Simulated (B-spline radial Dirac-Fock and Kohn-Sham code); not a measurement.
**L-shell conversion coefficients of Og against transition energy**

These are calculated numbers from a radial B-spline solver; the model is a Dirac-Hartree-Slater potential of the neutral atom with a Latter tail (no hole, which puts coefficients of high multipoles low close above an edge), finite nucleus with surface currents. Subshells within 1 keV of threshold and pair formation are left out.

```csv
energy (keV),E2,E3,E5,M1,M3,M4
49.9,2570,60800,2.02e+06,474,674000,1.75e+07
50,2540,60200,2.01e+06,472,665000,1.72e+07
60.5,1030,22100,1.07e+06,269,200000,4.32e+06
100,102,1600,92700,61.6,9640,126000
103,89.1,1370,78700,56.6,8120,103000
121,43.4,602,31700,35.4,3240,34900
141,22.1,278,13200,22.7,1390,12800
200,5.01,49.9,1720,8.30,222,1430
223,3.20,29.7,917,6.07,129,746
318,0.796,5.86,124,2.21,24.8,102
328,0.708,5.12,104,2.02,21.6,86.3
500,0.159,0.879,11.3,0.612,3.79,10.7
822,0.0344,0.142,1.09,0.150,0.628,1.30
950,0.0231,0.0879,0.590,0.0990,0.390,0.751
953,0.0229,0.0870,0.582,0.0981,0.386,0.742
1000,0.0201,0.0746,0.478,0.0855,0.331,0.622
2000,0.00378,0.0105,0.0396,0.0113,0.0430,0.0648
2170,0.00315,0.00856,0.0308,0.00883,0.0345,0.0511
```

Question: How fast do they fall between 1000 and 2170 keV?

Answer: As powers of the energy: E2 E^-2.39, E3 E^-2.79, E5 E^-3.54, M1 E^-2.93, M3 E^-2.92, M4 E^-3.23.
